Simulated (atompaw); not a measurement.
## PBE PAW (atompaw) dataset for nobelium (No), scalar-relativistic all-electron reference.

* Element: No
* Generator: atompaw 4.2.0.5
* Type: PAW
* Functional: PBE
* Relativity: scalar-relativistic
* Frozen core: [Xe] 4f14 5d10
* Valence charge: 24
* Reference configuration: 5f14 6s2 6p6 7s2 7p0
* Partial waves: 6s (bound): rc 2.25 bohr; 7s (bound): rc 3.00 bohr; 6p (bound): rc 2.05 bohr; 7p (bound, empty): rc 3.00 bohr; 6d channel at 0.05 Ry: rc 3.00 bohr; 5f (bound): rc 1.15 bohr; 5f channel at 1.2 Ry: rc 1.15 bohr
* Local potential: troulliermartins scheme with l = 4 at 1 Ry, radius 2.70 bohr
* Core correction: smooth core density matched at 2.95 bohr
* Augmentation charge: sinc compensation charge, radius 2.55 bohr; PAW radius 3.00 bohr; waves and projectors: custom polynom vanderbiltortho

All-electron outer shells of the reference configuration (PBE, scalar-relativistic, ld1.x):

| shell | level (eV) | outermost node (bohr) | outermost maximum (bohr) |
| --- | --- | --- | --- |
| 5d | -146.50 | 0.36 | 0.65 |
| 6s | -64.01 | 0.64 | 1.09 |
| 6p | -25.60 | 0.73 | 1.35 |
| 5f | -5.78 | 0.36 | 0.79 |
| 7s | -4.13 | 1.45 | 3.12 |
| 7p | -0.79 | 1.95 | 5.08 |

What the tests gave:

- Cutoffs needed: 160 Ry and 260 Ry (the cutoffs (Ry, on a coarse ladder) from which the occupation-weighted sum of valence levels, in a spherical-Bessel basis at the reference potential, stays within 10 and 1 mRy of its value at 400 Ry)
- Ghost test: no extra level below or beside the all-electron valence levels (s, p, d, f tested) (spherical-Bessel basis up to 400 Ry, 20 bohr box)
- Lowest eigenvalue of the overlap operator: 0.44 (s channel)
- Overlap eigenvalues printed by atompaw (projector basis): 0.409, 0.552, 2.94, 85.2, 112, 423, 1.63e+03
- Share of each valence orbital outside the PAW sphere: 6s 0 %, 7s 68 %, 6p 2 %, 7p 96 %, 5f 1 %

Generation and tests took about 18 s on one core of a shared server CPU.
